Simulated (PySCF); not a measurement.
Isomers of C7H9Cl3Hf (singlet state). The calculation used PBE0-D3(BJ)/def2-SVP geometry optimisation, gas phase, def2 core potentials past Kr (PySCF). One conformer each; no zero-point energy, no entropy. No frequencies were run at this level. Point groups hold within 0.08 Å.

**Question.** Rank from lowest to highest electronic energy at this level (kcal/mol).
A. Hf(C5H4Et)Cl3, `CC[c-]12->[Hf+]345([Cl])([Cl])([Cl])<-[cH]([cH]->3[cH]->41)[cH]->52`
B. `C[c]12->[Hf+]345([Cl])([Cl])([Cl])<-[cH]1[cH]->3[c-]->4(C)[cH]->52` (Hf(1,3-C5H3Me2)Cl3)

**Answer.** B (0.0), A (4.7).

| SMILES | E (Eh) | E rel (kcal/mol) | dipole (D) | point group | A, B, C (MHz) |
| --- | --- | --- | --- | --- | --- |
| C[c]12->[Hf+]345([Cl])([Cl])([Cl])<-[cH]1[cH]->3[c-]->4(C)[cH]->52 | -1699.69105 | 0.0 | 4.65 | near Cs | 614.6, 609.1, 491.9 |
| CC[c-]12->[Hf+]345([Cl])([Cl])([Cl])<-[cH]([cH]->3[cH]->41)[cH]->52 | -1699.68357 | 4.7 | 4.49 | C1 | 770.8, 448.7, 431.7 |

**Question.** How do the relative energies change in single points at B3LYP/pcSseg-1 (def2-TZVP on Hf) (no added dispersion term) on the same geometries?

**Answer.** 
| SMILES | PBE0-D3(BJ)/def2-SVP (kcal/mol) | B3LYP/pcSseg-1 (def2-TZVP on Hf) (kcal/mol) | shift |
| --- | --- | --- | --- |
| C[c]12->[Hf+]345([Cl])([Cl])([Cl])<-[cH]1[cH]->3[c-]->4(C)[cH]->52 | 0.0 | 0.0 | 0.0 |
| CC[c-]12->[Hf+]345([Cl])([Cl])([Cl])<-[cH]([cH]->3[cH]->41)[cH]->52 | 4.7 | 3.2 | -1.5 |

Each column counts from its own lowest isomer. The order is unchanged; the largest shift is 1.5 kcal/mol.

**Question.** As an exercise, what shares would exp(−E/RT) give at 1000 K from these electronic energies alone (no entropy, no degeneracies)?

**Answer.** RT = 1.987 kcal/mol: C[c]12->[Hf+]345([Cl])([Cl])([Cl])<-[cH]1[cH]->3[c-]->4(C)[cH]->52 91.4 %, CC[c-]12->[Hf+]345([Cl])([Cl])([Cl])<-[cH]([cH]->3[cH]->41)[cH]->52 8.6 %.

Wall-clock times with 20 atoms in the input: B3LYP/pcSseg-1 Hf:def2-TZVP NMR shielding (2 runs), 2 to 2.1 min each; PBE0-D3(BJ)/def2-SVP geometry optimisation (2 runs), 11 to 19 min each. They ran on one thread of AMD EPYC. The times give a sense of scale, and aren't a controlled comparison. The hosts were shared with other jobs.
